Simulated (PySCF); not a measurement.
**Bonding in (EtZn-mu-F)2**

Compound: (EtZn-mu-F)2, C4H10F2Zn2 (singlet state).
Z-matrix (Å and degrees, PBE0-D3(BJ)/def2-SVP geometry), rows numbered from 1:
```
Zn
C   1  1.9544
C   2  1.5273  1  114.71
F   1  1.9381  2  140.53  3   102.73
Zn  4  1.9452  1   99.57  2  -179.85
C   5  1.9543  4  138.40  1   179.05
C   6  1.5266  5  114.64  4   -81.66
F   5  1.9382  4   80.40  1    -0.04
H   2  1.1035  1  107.45  3   122.97
H   2  1.1031  1  107.73  3  -123.30
H   3  1.1040  2  111.84  1   179.20
H   3  1.1020  2  112.08  1   -60.98
H   3  1.1020  2  112.18  1    59.24
H   6  1.1036  5  107.38  4    41.10
H   6  1.1033  5  107.97  4   154.83
H   7  1.1020  6  112.23  5   -61.18
H   7  1.1044  6  111.86  5   178.94
H   7  1.1021  6  112.16  5    59.22
```

Bond orders from the PBE0/pcSseg-1 (pcSseg-2 on Zn) density (PySCF). Isolated species at its PBE0-D3(BJ)/def2-SVP geometry, gas phase.

(1) Give the Mayer order of every bond, beside its length.

(2) Sum the orders of all bonds at each heavy atom with more than one neighbour.

Results:

(1) 
```
  bond  length (Å)  Mayer order
Zn1–C2       1.954        0.980
Zn1–F4       1.938        0.368
Zn1–F8       1.944        0.363
 C2–C3       1.527        1.038
 C2–H9       1.104        0.944
C2–H10       1.103        0.944
C3–H11       1.104        0.965
C3–H12       1.102        0.969
C3–H13       1.102        0.968
F4–Zn5       1.945        0.363
Zn5–C6       1.954        0.980
Zn5–F8       1.938        0.368
 C6–C7       1.527        1.038
C6–H14       1.104        0.944
C6–H15       1.103        0.944
C7–H16       1.102        0.968
C7–H17       1.104        0.965
C7–H18       1.102        0.968
```

(2) Zn1 1.711, C2 3.906, C3 3.940, F4 0.731, Zn5 1.711, C6 3.906, C7 3.939, F8 0.731. Orders between atoms that aren't bonded are not in these sums.

The Mayer order sums products of elements of PS (density times overlap matrix) between the two atoms' basis functions, so it depends on the basis set.

Run time: the PBE0/pcSseg-1 Zn:pcSseg-2 NMR shielding run behind this (18 atoms in its input) took 47 s of wall time on 2 threads of Intel Xeon 6975P-C, with a peak memory of 2.3 GiB. The host was shared with other jobs.
